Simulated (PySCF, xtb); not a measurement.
N-methylbut-3-yn-1-amine (C5H9N), SMILES C#CCCNC.

GFN2-xTB (xtb 6.7.1) at its own geometry gives an orbital gap of 5.70 eV and a dipole moment of 1.16 D.

The structure is a stationary point at B3LYP-D3(BJ)/def2-SVP. The values are those of a single conformer.

**Question.** What does PySCF with B3LYP/def2-TZVP give? (Estimate from the structure and the level; the computed values follow.)

**Answer.** gap 6.97 eV (levels -6.39 and 0.57 eV), dipole 1.21 D.
